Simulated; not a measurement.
Two isomers of C3H8BNO: A = `BNCOC=C`, B = `C/N=C(\C)BO`.

Computed with an electronic-structure code on PBE0-D4/def2-TZVP structures; ΔE is electronic, products minus reactants. CBS: MP2 limit from def2 TZ/QZ plus the TZ coupled-cluster correction, frozen cores. DFT in def2-TZVPP. B3LYP here is the variant with VWN-RPA as its local correlation; programs differ in this. One conformer a species, not always the lowest.

**Question.** Which is lower in electronic energy at CCSD(T)/CBS, and by how much? (Estimate.)

**Answer.** The program gave: B, by 22.2 kcal/mol.

**Question.** Give E(B) − E(A) in kcal/mol with CCSD(T)/def2-TZVPP, B3LYP, CCSD/def2-TZVPP, r2SCAN-D4, PBE-D4, ωB97M-V, PBE0-D4. (Estimate.)

**Answer.** The program gave: CCSD(T)/def2-TZVPP -22.0, B3LYP -19.7, CCSD/def2-TZVPP -21.7, r2SCAN-D4 -21.0, PBE-D4 -20.8, ωB97M-V -20.8, PBE0-D4 -20.7. None reverses the order clearly.

Largest T1 diagnostic: 0.013.

In def2-TZVPP, CCSD(T) changes the Hartree–Fock value by −3.1 kcal/mol (the triples alone add −0.3 kcal/mol) and MP2 changes it by −4.2 kcal/mol.

Wall-clock times of runs on species here (14 atoms): PBE-D4/def2-TZVPP single point (2 runs), 2.4 to 5.5 s each; CCSD(T)/def2-TZVPP single point (2 runs), 7.6 to 11 min each. They ran on 4 threads of Intel Xeon Platinum 8375C or Intel Xeon Platinum 8488C. The hosts were shared, so the times are rough. The program was a development build.
